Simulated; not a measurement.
One change: `FC(F)(F)SC(F)(F)F` becomes `C=CCSC(F)(F)F`.

PBE0-D4/def2-TZVP geometries, multiplicity 1. Each molecule was computed in one conformer, which needn't be the lowest.

```csv
property,`FC(F)(F)SC(F)(F)F`
size of the dipole moment (ωB97M-V/def2-TZVPP) / D,0.72
size of the dipole moment (B3LYP/def2-TZVPP) / D,0.71
HOMO–LUMO gap (PBE0/def2-TZVPP) / eV,7.85
HOMO–LUMO gap (PBE/def2-TZVPP) / eV,5.40
HOMO energy (ωB97M-V/def2-TZVPP) / eV,-11.02
LUMO energy (PBE/def2-TZVPP) / eV,-1.85
```

Q: What does the change do to each property? (Best estimate.)

A: the program gave:
```json
{"property": "size of the dipole moment (ωB97M-V/def2-TZVPP) / D", "`C=CCSC(F)(F)F`": "2.29", "shift": "1.57"}
{"property": "size of the dipole moment (B3LYP/def2-TZVPP) / D", "`C=CCSC(F)(F)F`": "2.29", "shift": "1.58"}
{"property": "HOMO–LUMO gap (PBE0/def2-TZVPP) / eV", "`C=CCSC(F)(F)F`": "7.10", "shift": "-0.75"}
{"property": "HOMO–LUMO gap (PBE/def2-TZVPP) / eV", "`C=CCSC(F)(F)F`": "4.80", "shift": "-0.60"}
{"property": "HOMO energy (ωB97M-V/def2-TZVPP) / eV", "`C=CCSC(F)(F)F`": "-9.73", "shift": "1.29"}
{"property": "LUMO energy (PBE/def2-TZVPP) / eV", "`C=CCSC(F)(F)F`": "-1.40", "shift": "0.45"}
```

With PBE0 the HOMO rises by 1.24 eV and the LUMO rises by 0.48 eV, so the gap narrows by about 0.76 eV. PBE moves the HOMO by 1.05 eV and ωB97M-V by 1.29 eV. Dipoles are sizes alone; their direction can turn.

B3LYP here is the variant with VWN-RPA as its local correlation; programs differ in this.

Positive LUMOs are unbound, so they and the gaps depend on the basis.

Wall-clock times of runs on species here (9 to 13 atoms): PBE0-D4/def2-TZVPP single point (2 runs), 3.7 to 4.7 s each; B97M-V/def2-TZVPP single point, 8 s; wB97M-V/def2-TZVPP single point (2 runs), 4.7 to 12 s each; PBE0-D4/def2-TZVP relaxation (2 runs), 17 to 23 s each; PBE0-D4/def2-TZVP vibrational analysis, 2.6 min. They ran on one NVIDIA H100 GPU, with 2 threads of AMD EPYC 7R13. The hosts and some GPUs were shared, and the program was a development build.
